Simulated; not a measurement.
The aim was a calculation of HGa, triplet, at a GFN2-xTB geometry (such geometries of metal compounds can be far from the true shape) (the spin is typed, not shown lowest) with R2SCAN/3-21G.

The program was given this input:
Input:
```yaml
crystal:
  periodic: [false, false, false]
  atoms:
    - {symbol: Ga, position_ang: [-0.00000000, -0.00000000, -0.05376744]}
    - {symbol: H, position_ang: [0.00000000, 0.00000000, 1.66679062]}
basis:
  gaussian:
    orbitals: 3-21G.json
hamiltonian:
  xc: r2sccan
magnetization: {spin_polarized: true, initial_magnetization: 2}
```
The basis file holds 3-21G in the JSON format of the Basis Set Exchange.

Output, abridged:

```
Error: YAML parse error: error: line 10 column 7: hamiltonian.xc: unknown variant `r2sccan`, expected one of `lda`, `lda-pw`, `pw92`, `pbe`, `pbesol`, `rpbe`, `revpbe`, `blyp`, `pbe0`, `revpbe0`, `b3lyp`, `b3lyp5`, `hse06`, `wpbeh`, `hiss`, `lc_wpbe`, `cam_b3lyp`, `hf`, `r2scan`, `r2scanh`, `r2scan0`, `r2scan50`
  --> <input>:10:7
   |
 8 |     orbitals: 3-21G.json
 9 | hamiltonian:
10 |   xc: r2sccan
   |       ^ hamiltonian.xc: unknown variant `r2sccan`, expected one of `lda`, `lda-pw`, `pw92`, `pbe`, `pbesol`, `rpbe`, `revpbe`, `blyp`, `pbe0`, `revpbe0`, `b3lyp`, `b3lyp5`, `hse06`, `wpbeh`, `hiss`, `lc_wpbe`, `cam_b3lyp`, `hf`, `r2scan`, `r2scanh`, `r2scan0`, `r2scan50`
11 | magnetization: {spin_polarized: true, initial_magnetization: 2}
   |
```

Question: Diagnose this run.

Answer: The functional is misspelt as r2sccan. The program stops before any SCF cycle: `Error: YAML parse error: error: line 10 column 7: hamiltonian.xc: unknown variant 'r2sccan', expected one of 'lda', 'lda-pw', 'pw92', 'pbe', 'pbesol', 'rpbe', 'revpbe', 'blyp', 'pbe0', 'revpbe0', 'b3lyp', 'b3lyp5', 'hse06', 'wpbeh', 'hiss', 'lc_wpbe', 'cam_b3l`. Mend: type r2scan.
Input:
```diff
 hamiltonian:
-  xc: r2sccan
+  xc: r2scan
 magnetization: {spin_polarized: true, initial_magnetization: 2}
```
The mended run converges to -1915.78205 Eh.
